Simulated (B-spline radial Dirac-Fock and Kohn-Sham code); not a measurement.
**Core-hole lifetimes of Es⁴⁺**

System: Es⁴⁺, configuration [Rn] 5f9, inside a Watson sphere of charge -4 and radius 1.6 Å (a model of the Madelung potential; inside it an electron's potential energy is raised by 36.0 eV).

Input file task.json (cfg lists n, l and occupation; rrms is the nuclear radius in fm):

```json
{"items": [{
  "Z": 99,
  "q": 4,
  "cfg": [[1, 0, 2], [2, 0, 2], [2, 1, 6], [3, 0, 2], [3, 1, 6], [3, 2, 10], [4, 0, 2], [4, 1, 6], [4, 2, 10], [4, 3, 14], [5, 0, 2], [5, 1, 6], [5, 2, 10], [5, 3, 9], [6, 0, 2], [6, 1, 6]],
  "A": 252,
  "rrms": 5.8505,
  "watson": [-4, 1.6],
  "do": ["binding", "quiet", "decay"],
  "holes": ["K", "L1", "L2", "L3", "M1", "M2", "M3", "M4", "M5", "N1", "N2", "N3", "N4", "N5", "N6", "N7"]
}]}
```

Command: `python xray_run.py task.json out`

Method: independent-particle radiative and Coulomb Auger rates from relativistic LDA hole-state orbitals, with Dirac-Fock energies. Computed with a radial finite-basis atomic code.

Partial widths are in eV. Coster-Kronig decay leaves a hole in the same principal shell; its rates are the weakest part of the model, often 1.5 to 2.5 times too large and more for N holes. Holes without an open Auger channel, or with an unreliable SCF state, are not listed.

| hole | radiative | Auger | Coster-Kronig | total | fluorescence yield | lifetime (fs) |
| --- | --- | --- | --- | --- | --- | --- |
| K (1s) | 122 | 2.36 | 0 | 124 | 0.981 | 0.00531 |
| L1 (2s) | 3.60 | 2.35 | 11.4 | 17.3 | 0.208 | 0.0380 |
| L2 (2p1/2) | 6.11 | 3.16 | 2.70 | 12.0 | 0.511 | 0.0550 |
| L3 (2p3/2) | 5.04 | 4.99 | 0 | 10.0 | 0.502 | 0.0656 |
| M1 (3s) | 0.184 | 1.83 | 18.4 | 20.4 | 0.00904 | 0.0323 |
| M2 (3p1/2) | 0.193 | 1.93 | 13.7 | 15.8 | 0.0122 | 0.0416 |
| M3 (3p3/2) | 0.218 | 2.87 | 8.81 | 11.9 | 0.0184 | 0.0553 |
| M4 (3d3/2) | 0.297 | 3.95 | 0.427 | 4.68 | 0.0635 | 0.141 |
| M5 (3d5/2) | 0.272 | 4.26 | 0 | 4.54 | 0.0599 | 0.145 |
| N1 (4s) | 0.0124 | 0.582 | 14.7 | 15.3 | 0.000815 | 0.0431 |
| N2 (4p1/2) | 0.0148 | 0.627 | 11.4 | 12.1 | 0.00122 | 0.0545 |
| N3 (4p3/2) | 0.0101 | 0.726 | 8.60 | 9.34 | 0.00108 | 0.0705 |
| N4 (4d3/2) | 0.00690 | 0.857 | 5.34 | 6.21 | 0.00111 | 0.106 |
| N5 (4d5/2) | 0.00532 | 0.982 | 5.69 | 6.68 | 0.000796 | 0.0986 |
| N6 (4f5/2) | 0.000243 | 0.667 | 0 | 0.667 | 0.000364 | 0.987 |
| N7 (4f7/2) | 0.000215 | 0.766 | 0 | 0.766 | 0.000281 | 0.859 |
